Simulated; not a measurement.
`C=C1B(Cl)C1C` from Hartree–Fock to CCSD(T)

```tsv
atom	x (Å)	y (Å)	z (Å)
C1	0.173	-0.615	1.949
C2	0.331	-0.704	0.638
B3	1.053	-0.910	-0.642
Cl4	2.446	-1.408	-1.519
C5	-0.338	-0.255	-0.652
C6	-0.630	1.208	-0.909
H7	-0.702	-0.147	2.397
H8	0.919	-1.009	2.632
H9	-1.145	-0.924	-0.969
H10	-1.525	1.536	-0.374
H11	-0.784	1.394	-1.974
H12	0.202	1.834	-0.578
```

The species carries charge 0 and has multiplicity 1. The structure was optimised at the PBE0-D4/def2-TZVP level. Frozen core, restricted reference. CBS rows extrapolate triple and quadruple zeta; past MP2 they add the triple-zeta difference.

```csv
basis,HF (Eh),MP2 corr.
def2-SVP,-638.83237,-0.74980
def2-TZVPP,-639.18209,-0.93508
def2-QZVPP,-639.20240,-1.00140
```

Estimate the CCSD correlation energy and the (T) correction in each basis where they were run (hartree).


```json
{"basis": "def2-SVP", "CCSD corr.": "-0.80728", "(T)": "-0.02892"}
{"basis": "def2-TZVPP", "CCSD corr.": "-0.98552", "(T)": "-0.04662"}
{"basis": "CBS(def2)", "CCSD corr.": "-1.10095", "(T)": "as TZ"}
```

Wall-clock times of runs on this molecule (12 atoms): PBE0-D4/def2-SVP single point, 0.7 s; PBE0-D4/def2-TZVPP single point, 4 s; PBE0-D4/def2-TZVP relaxation, 67 s; CCSD(T)/def2-TZVPP single point, 4.8 min. They ran on 4 threads of Arm Neoverse V1 (where recorded). Some hosts were shared with other jobs. The program was a development build.
